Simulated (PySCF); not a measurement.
Gd(Cp)H2 at several levels of theory

Computed with PySCF 2.14.0 (density fitting, no spin-orbit coupling) at the geometry relaxed with PBE0:

```xyz
13
Gd(Cp)H2 (singlet in the valence; each metal's 4f electrons, 7 of them, lie in its core potential, out of spins and levels)
Gd   -0.0025    0.2374   -0.6952
C     1.1674    0.3418    1.7112
C     0.0671    1.2312    1.8013
C    -1.1230    0.4640    1.7246
C    -0.7595   -0.8951    1.5799
C     0.6583   -0.9698    1.5703
H     2.2229    0.6138    1.7474
H     0.1259    2.3105    1.9574
H    -2.1430    0.8472    1.7777
H    -1.4501   -1.7343    1.4983
H     1.2555   -1.8773    1.4788
H     1.7093   -0.5488   -1.4702
H    -1.6997   -0.5763   -1.4769
```

```tsv
level	basis	state	HOMO (eV)	gap (eV)	charge on Gd1 (e)	population of f-type functions on Gd1 (polarisation alone where 4f lies in the core)	dipole about the centre of mass (D)	largest force component (eV/Å)
PBE0	Gd lcecp-1-SVP with ECP53, C def2-SVP, H def2-SVP	singlet	-6.35	4.61	0.72	0.03	4.15	0.01
HF	the same	singlet	-9.00	9.29	1.11	0.03	4.64	0.70
BLYP	the same	singlet	-5.09	2.62	0.48	0.03	3.98	0.53
```

In the lcecp rows the 4f levels are missing from HOMO and gap, and the state counts the valence alone.

Charges are Mulliken's, which hang on the basis. The relaxation used the grid (50, 194), these runs (75, 302) or, all-electron (x2c bases, spin-free X2C Hamiltonian), (99, 590).

Q: What does PBE0 with Gd lcecp-1-TZVP with ECP53, C def2-TZVP, H def2-TZVP give here?

A: state singlet, HOMO (eV) -6.36, gap (eV) 4.64, charge on Gd1 (e) 0.94, population of f-type functions on Gd1 (polarisation alone where 4f lies in the core) 0.03, dipole about the centre of mass (D) 4.14, largest force component (eV/Å) 0.33. Time: 69 s on 4 threads of Intel(R) Xeon(R) Processor @ 2.70GHz (shared host), from free ions and atoms.

In the first row's basis the gap widens with exact exchange: 2.6 eV for BLYP (none); 4.6 eV for PBE0 (a fixed share); 9.3 eV for Hartree–Fock (rising or full at long range).

No frequency check is given that shows the relaxed geometry to be a minimum, and it was reached by following one of several unstable modes of a saddle point. An lcecp potential fixes the number of 4f electrons, so in runs with it no electron can move into or out of that shell.
